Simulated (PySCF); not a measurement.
Isomers of C3H12BN, mass 73.106 u with the commonest isotopes. Level of theory: PBE0-D3(BJ)/def2-SVP geometry optimisation, gas phase in PySCF 2.14.0. One conformer each, none proved a minimum here; rigid rotors.

Question: Order these by dipole moment, largest first.
A. `[BH3-:1][NH2+:2][CH2:3][CH2:4][CH3:5]` with B1–N2–C3–C4 178°, N2–C3–C4–C5 63°
B. B(NH3)Me3 (`CB(C)(C)<-N`)
C. `[CH3:1][CH:2]([CH3:3])[BH2-:4][NH3+:5]` with C1–C2–B4–N5 59°

Answer: A (6.04 D), C (5.34 D), B (4.79 D).

Question: Order these by rotational constant C, smallest first.
A. `[CH3:1][CH:2]([CH3:3])[BH2-:4][NH3+:5]` with C1–C2–B4–N5 59°
B. `[BH3-:1][NH2+:2][CH2:3][CH2:4][CH3:5]` with B1–N2–C3–C4 178°, N2–C3–C4–C5 63°
C. B(NH3)Me3, `CB(C)(C)<-N`

Answer: B (2134 MHz), A (2396 MHz), C (3837 MHz).

Question: Order these by rotational constant A, largest first.
A. `[BH3-:1][NH2+:2][CH2:3][CH2:4][CH3:5]` with B1–N2–C3–C4 178°, N2–C3–C4–C5 63°
B. B(NH3)Me3, `CB(C)(C)<-N`
C. `[CH3:1][CH:2]([CH3:3])[BH2-:4][NH3+:5]` with C1–C2–B4–N5 59°

Answer: A (11521 MHz), C (7145 MHz), B (3919 MHz).

```json
{"SMILES": "CC(C)[BH2-][NH3+]", "point group": "C1", "Ia (u·Å²)": "70.73", "Ib (u·Å²)": "163.93", "Ic (u·Å²)": "210.96", "κ": "-0.71", "μa (D)": "4.59", "μb (D)": "2.34", "μc (D)": "1.40"}
{"SMILES": "CB(C)(C)<-N", "point group": "–", "Ia (u·Å²)": "128.94", "Ib (u·Å²)": "128.97", "Ic (u·Å²)": "131.72", "κ": "0.98", "μa (D)": "0.01", "μb (D)": "0.01", "μc (D)": "4.79"}
{"SMILES": "[BH3-][NH2+]CCC", "point group": "C1", "Ia (u·Å²)": "43.87", "Ib (u·Å²)": "218.12", "Ic (u·Å²)": "236.87", "κ": "-0.96", "μa (D)": "5.86", "μb (D)": "0.20", "μc (D)": "1.43"}
```

Run times: 3 timed runs behind this (PBE0-D3(BJ)/def2-SVP geometry optimisation; inputs of 17 atoms) took 36 to 94 s of wall time each, on one thread of Intel Xeon at 2.5 GHz (where recorded). Some hosts were shared with other jobs, which can slow a run.
